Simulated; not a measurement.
A set of 12 reactions (hydrogenolysis), with CCSD(T)/CBS values in kJ/mol:

```
                                                    reaction      ΔE
      `C=[C](F)[SnH2][CH3]` + H₂ → `C=[CH][SnH2][CH3]` + H–F   -98.7
                   `O=CB(O)[SiH3]` + H₂ → `O=CB[SiH3]` + H₂O   123.6
  `[OH][AlH][SiH2][SeH]` + H₂ → `[SiH3][SeH]` + `[OH][AlH2]`    -7.8
`[OH][Ge]([OH])([F])[Cl]` + H₂ → `[OH][GeH]([OH])[Cl]` + H–F    39.7
                    `[F][SbH][SH]` + H₂ → `[SH][SbH2]` + H–F    24.8
                `B[As](C)[SiH3]` + H₂ → `C[AsH][SiH3]` + BH₃    31.2
       `N=C[CH2][GaH][NH2]` + H₂ → `[CH3][GaH][NH2]` + `C=N`   -36.1
`N[SiH2][AlH][S][SiH3]` + H₂ → `[AlH2][S][SiH3]` + `N[SiH3]`   -18.5
           `N[SiH2][GeH2][NH2]` + H₂ → `N[SiH2][GeH3]` + NH₃   -28.8
                             `FCC=C=S` + H₂ → `CC=C=S` + H–F  -108.6
        `[SiH3][In]([Cl])[Cl]` + H₂ → `[Cl][InH][Cl]` + SiH₄    25.6
                                `ClBCCl` + H₂ → `BCCl` + HCl    80.1
```

Program: an electronic-structure code. Geometries: PBE0-D4/def2-TZVP. ΔE: electronic, gas phase. CCSD(T)/CBS adds triple-zeta CCSD(T) − MP2 to the extrapolated MP2 energy (def2 sets, frozen cores). This one scheme is used for every species. DFT in def2-TZVPP. B3LYP here is the variant with VWN-RPA as its local correlation; programs differ in this. def2 core potentials past Kr. For As, Ga, Ge, In, Sb, Se, Sn outer-core shells are correlated without core-valence functions, which leaves a few kJ/mol of doubt a bond. Scalar relativity is left out up to krypton. Each species was taken in one conformer, which may not be the lowest. Close contacts that the SMILES don't draw, and that count in the energies: H···B 1.36 Å in `B[As](C)[SiH3]`; H···Al 2.00 Å in `N[SiH2][AlH][S][SiH3]`.

Task: Give the mean, mean absolute and largest difference (level minus CCSD(T)/CBS, kJ/mol) for: PBE-D4, r2SCAN-D4, B3LYP-D4, ωB97M-V, PBE, r2SCAN, PBE0, B3LYP, MP2/def2-TZVPP, CCSD/def2-TZVPP, HF/def2-QZVPP, SCS-MP2/def2-QZVPP, MP2/CBS(def2), CCSD/CBS(def2). (Estimate.)

Result: The calculation gave: 
```json
{"level": "PBE-D4", "mean": "11.8", "mean absolute": "12.8", "largest": "32.2"}
{"level": "r2SCAN-D4", "mean": "9.3", "mean absolute": "9.8", "largest": "22.8"}
{"level": "B3LYP-D4", "mean": "2.8", "mean absolute": "5.8", "largest": "17.6"}
{"level": "ωB97M-V", "mean": "1.4", "mean absolute": "5.5", "largest": "15.3"}
{"level": "PBE", "mean": "7.3", "mean absolute": "9.5", "largest": "24.9"}
{"level": "r2SCAN", "mean": "8.1", "mean absolute": "8.7", "largest": "22.6"}
{"level": "PBE0", "mean": "0.6", "mean absolute": "5.1", "largest": "11.3"}
{"level": "B3LYP", "mean": "-4.5", "mean absolute": "11.0", "largest": "-25.5"}
{"level": "MP2/def2-TZVPP", "mean": "2.4", "mean absolute": "5.2", "largest": "10.7"}
{"level": "CCSD/def2-TZVPP", "mean": "-6.7", "mean absolute": "7.7", "largest": "-21.7"}
{"level": "HF/def2-QZVPP", "mean": "-24.5", "mean absolute": "25.9", "largest": "-102.9"}
{"level": "SCS-MP2/def2-QZVPP", "mean": "-2.0", "mean absolute": "4.9", "largest": "-13.0"}
{"level": "MP2/CBS(def2)", "mean": "3.5", "mean absolute": "5.3", "largest": "16.4"}
{"level": "CCSD/CBS(def2)", "mean": "-5.5", "mean absolute": "5.5", "largest": "-16.0"}
```

The largest T1 diagnostic in the set is 0.021, for `O=CB[SiH3]` (customary mark 0.02).

CCSD(T)/CBS is a level of theory with its own doubt, and the functionals carry their triple-zeta basis error, so these figures describe this set and don't rank the functionals.

Wall-clock times of runs on species here (2 to 13 atoms): PBE-D4/def2-TZVPP single point (34 runs), 0.1 to 5 s each on 2 to 4 threads; B3LYP-D4/def2-TZVPP single point (34 runs), 0.1 to 9.6 s each on 2 to 4 threads; B97M-V/def2-TZVPP single point (28 runs), 0.15 to 13 s each on 2 to 4 threads; CCSD(T)/def2-QZVPP single point (11 runs), 0.15 to 49 s each on 2 to 4 threads, plus one NVIDIA H100 GPU for one of the runs; CCSD(T)/def2-TZVPP single point (34 runs), 0.1 s to 9.9 min each on 2 to 4 threads, plus one NVIDIA H100 GPU for 2 of the runs; PBE0-D4/def2-TZVP vibrational analysis (28 runs), 0.15 s to 3 min each on 2 to 4 threads. They ran on various AMD EPYC, Arm Neoverse and Intel Xeon processors (where recorded). Some hosts and some GPUs were shared, so the times are rough. The program was a development build.
